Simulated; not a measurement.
CH₆BF₂N, closed shell: at a first-order saddle point.

Input (in.yaml):

```yaml
crystal:
  periodic: [false, false, false]
  atoms:
    - {symbol: B, position_ang: [-0.293002, 0.386156, -0.608869]}
    - {symbol: N, position_ang: [1.258319, 0.266545, -0.616878]}
    - {symbol: F, position_ang: [-0.884493, -0.327929, -1.600025]}
    - {symbol: F, position_ang: [-0.725934, 1.658032, -0.416652]}
    - {symbol: H, position_ang: [0.566428, -0.273771, 0.381724]}
    - {symbol: C, position_ang: [-0.667540, -0.517706, 0.959277]}
    - {symbol: H, position_ang: [1.778143, 1.119332, -0.472281]}
    - {symbol: H, position_ang: [1.662704, -0.319682, -1.331957]}
    - {symbol: H, position_ang: [-1.726469, -0.327868, 0.776028]}
    - {symbol: H, position_ang: [-0.543569, -1.602141, 1.007992]}
    - {symbol: H, position_ang: [-0.424688, -0.060868, 1.921540]}
basis:
  gaussian: {orbitals: def2-SVP}
hamiltonian: {xc: lda}
```

Launched with

```bash
dft run in.yaml --threads 4 --pin off --events-out ev --progress --plain --max-ram 9574MiB
```

What the program printed:

```
Functional definition: SPW92
  name "SPW92"
  cite "Dirac, Proc. Camb. Phil. Soc. 26, 376 (1930) doi:10.1017/S0305004100016108"
  cite "Slater, Phys. Rev. 81, 385 (1951) doi:10.1103/PhysRev.81.385"
  cite "Perdew & Wang, Phys. Rev. B 45, 13244 (1992) doi:10.1103/PhysRevB.45.13244"
  exchange = slater_x
  correlation = pw_c
1128 factors; their error is unknown
mean field evaluation 1: about -8654.4075 eV, gradient 7.5e1 eV
mean field evaluation 2: about -8639.1189 eV, gradient 1.1e2 eV
mean field evaluation 4: about -8665.8549 eV, gradient 7.7e0 eV
mean field evaluation 8: about -8665.9750 eV, gradient 1.1e-1 eV
mean field evaluation 16: about -8665.9230 eV, gradient 1.7e-4 eV
mean field -8665.92299155 eV, -318.4667959659 hartree, gradient 8.5e-6 eV, S^2 0.000000; 0 other end points of the search recorded, 0 dependent functions left out
reference -8665.92302192 eV, -318.4667970820 hartree; 21, 21 occupied and 79, 79 virtual orbitals, 1128 factors
Total energy: -8665.92302192 eV, -318.4667970820 hartree
```

The lines “mean field evaluation” count trial sets of orbitals through the whole run, from several starts and some on an approximate energy, so they need not fall steadily or lie above the final value.

The run took about 0.4 s on 4 CPU threads of an Arm Neoverse V2 (shared host).
